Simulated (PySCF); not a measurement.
A PySCF script (with the pyscf-properties extension) for the NMR shieldings of C(GeH3)4, on a PBE0-D3(BJ)/def2-SVP geometry:

```python
import basis_set_exchange as bse
import numpy as np
from pyscf import gto, dft
from pyscf.prop import nmr

atoms = """
C    -0.002092   -0.000552    0.002280
Ge    0.625061    1.296482   -1.338616
Ge   -0.022813   -1.804667   -0.783149
Ge    1.209101    0.023825    1.553159
Ge   -1.819034    0.484841    0.582217
H    -0.318238    1.282398   -2.557994
H     2.049993    0.924941   -1.795327
H     0.640357    2.711257   -0.726164
H    -0.962465   -1.831020   -2.004927
H    -0.523534   -2.821230    0.262198
H     1.400262   -2.193942   -1.230676
H     2.632974   -0.366101    1.108506
H     0.718555   -0.982826    2.613068
H     1.241623    1.437061    2.168449
H    -1.804253    1.891883    1.212427
H    -2.771711    0.480511   -0.629941
H    -2.322327   -0.533464    1.624740
"""
names = {"C": "pcSseg-1", "Ge": "pcSseg-2", "H": "pcSseg-1"}
basis = {el: gto.basis.parse(bse.get_basis(n, elements=[el], fmt="nwchem")) for el, n in names.items()}
mol = gto.M(atom=atoms, basis=basis, charge=0, verbose=0)
mf = dft.RKS(mol, xc="PBE0")
mf.grids.level = 2
mf.grids.alignment = dft.numint.BLKSIZE   # the property module wants whole blocks of grid points
mf.conv_tol = 1e-9
mf.kernel()

calc = nmr.RKS(mf)   # GIAO
C = mf.mo_coeff
Co = C[:, mf.mo_occ > 0]
resp = mf.gen_response(singlet=True, hermi=2)
def vind(x):   # induced exchange potential for any number of trial vectors
    d = np.einsum("pi,xij,qj->xpq", C, 2 * x.reshape(-1, C.shape[1], Co.shape[1]), Co, optimize=True)
    return np.einsum("xpq,pi,qj->xij", resp(d - d.transpose(0, 2, 1)), C, Co, optimize=True).ravel()
mo1, _ = nmr.rhf.solve_mo1(calc, with_cphf=vind)
sigma = calc.kernel(mo1)
for i, s in enumerate(sigma):   # ppm
    w = np.linalg.eigvalsh((s + s.T) / 2)
    print("%2d %-2s iso %8.1f  s11 %8.1f  s22 %8.1f  s33 %8.1f" % (i, mol.atom_pure_symbol(i), w.mean(), *w))
```

Task: Give the expected output.

Result: 
```
 0 C  iso    211.2  s11    211.1  s22    211.3  s33    211.4
 1 Ge iso   1504.4  s11   1418.9  s22   1421.2  s33   1673.2
 2 Ge iso   1504.6  s11   1419.6  s22   1420.6  s33   1673.4
 3 Ge iso   1504.3  s11   1418.5  s22   1420.7  s33   1673.7
 4 Ge iso   1504.3  s11   1419.0  s22   1420.9  s33   1673.2
 5 H  iso     27.0  s11     20.2  s22     22.6  s33     38.3
 6 H  iso     27.0  s11     20.2  s22     22.6  s33     38.3
 7 H  iso     27.0  s11     20.2  s22     22.6  s33     38.3
 8 H  iso     27.0  s11     20.2  s22     22.6  s33     38.3
 9 H  iso     27.0  s11     20.2  s22     22.6  s33     38.3
10 H  iso     27.0  s11     20.2  s22     22.6  s33     38.3
11 H  iso     27.0  s11     20.2  s22     22.6  s33     38.3
12 H  iso     27.0  s11     20.2  s22     22.6  s33     38.3
13 H  iso     27.0  s11     20.2  s22     22.6  s33     38.3
14 H  iso     27.0  s11     20.2  s22     22.6  s33     38.3
15 H  iso     27.0  s11     20.2  s22     22.6  s33     38.3
16 H  iso     27.0  s11     20.2  s22     22.6  s33     38.3
```

These numbers come from an equivalent density-fitted implementation of the same equations, which agrees with the script to about 0.01 ppm for H and up to a few tenths of a ppm for heavy atoms, so last digits may differ.

Task: Turn these shieldings into chemical shifts. δ = σ(ref) − σ, references computed at the same level: TMS for 13C (184.41 ppm) and 1H (31.27 ppm).

Result: Averaging equivalent atoms: C 0: -26.8; H 5/6/7/8/9/10/11/12/13/14/15/16: 4.24 ppm. No reference was computed at this level for Ge. 

Relativistic effects, spin–orbit coupling among them, are left out; they matter for Ge and for the light atoms bonded to it.

Size and cost of the density-fitted run: 329 basis functions, 6.4 min wall time (5.7 min CPU) on 1 thread of an Intel Xeon, shared host; peak memory 1.8 GiB.
